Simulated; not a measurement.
Results of a calculation; reference values are marked as such.
The berkelium ion Bk3+, 94 electrons, occupied as [Hg] 5f8 6p5.75 6f0.25 (fractional occupations, a model configuration). Level of theory: non-relativistic Kohn-Sham, LDA (Slater exchange, Perdew-Wang correlation), spin-polarised, spherical densities, point nucleus; open shells are filled with parallel spins first (spin-orbit coupling, left out, can overturn this in heavy ions); relativity is left out, which matters for an element this heavy (a radial shooting solver on a logarithmic mesh with Libxc functionals).

Normalised radial functions P(r) = r R(r), r in bohr:

```
   r/bohr * 6p down (the largest magnitude, 0.908, reaches the edge; | marks zero)
0.0006067                             *
0.0008422                             *
 0.001169                             *
 0.001623                             *
 0.002253                             *
 0.003128                             *
 0.004307                             *
 0.005979                             |*
   0.0083                             |*
  0.01152                             | *
  0.01599                             |  *
  0.02203                             |   *
  0.03058                             |    *
  0.04245                             |   *
  0.05892                             |*
   0.0818                         *   |
   0.1136                      *      |
   0.1564                           * |
   0.2171                             |      *
   0.3013                             |       *
   0.4183                         *   |
   0.5807               *             |
   0.8061                          *  |
     1.11                             |                *
    1.541                             |                          *
    2.139                             |                   *
     2.97                             |       *
    4.123                             | *
    5.723                             *
    7.881                             *
    10.94                             *
    15.19                             *
```

6p down: eigenvalue -47.953 eV, 4 radial nodes at r = 0.0620, 0.170, 0.382, 0.849 bohr, <r> = 1.72 bohr, 90 % of the charge inside 2.47 bohr.

Cost: the calculation behind this needed 0.37 s of wall time on one thread (processor not recorded).
